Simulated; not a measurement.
`C[SiH]([SiH3])C=S` + `C=N` → `C=N[SiH](C)[SiH3]` + `C=S`  (ligand exchange at the Si–C bond)

Gas-phase electronic energies from the program, PBE0-D4/def2-TZVP geometries. CCSD(T)/CBS is the MP2 limit (def2-TZVPP, def2-QZVPP) plus CCSD(T) − MP2 in def2-TZVPP, frozen cores. This one scheme is used for every species. Functionals use def2-TZVPP. Each species was taken in one conformer, which may not be the lowest.

CCSD(T)/CBS gives -6.4 kcal/mol.

(1) Another level gave -6.2 kcal/mol. Which?
A. HF/def2-TZVPP
B. PBE-D4/def2-TZVPP
C. B2PLYP/def2-TZVPP
D. r2SCAN/def2-TZVPP

Largest T1 diagnostic among the species: 0.016.

## Answers

(1) D. r2SCAN -6.2, B2PLYP -7.4, HF/def2-TZVPP -9.8, PBE-D4 -4.8 kcal/mol.

In def2-TZVPP, CCSD(T) changes the Hartree–Fock value by +3.2 kcal/mol (the triples alone add +0.5 kcal/mol) and MP2 changes it by +3.1 kcal/mol. From PBE to PBE0 (25 % exact exchange), in def2-TZVPP and without D4, ΔE moves by −0.8 kcal/mol.

CCSD(T)/CBS has its own doubt, a few kJ/mol and more with outer-core shells, so smaller differences from it don't rank the levels.

Wall-clock times of runs on species here (4 to 14 atoms): PBE-D4/def2-TZVPP single point (4 runs), 0.7 to 5.5 s each; CCSD(T)/def2-TZVPP single point (4 runs), 1.8 s to 22 min each. They ran on 2 to 4 threads of various Arm Neoverse processors (where recorded). Some hosts were shared with other jobs. The program was a development build.
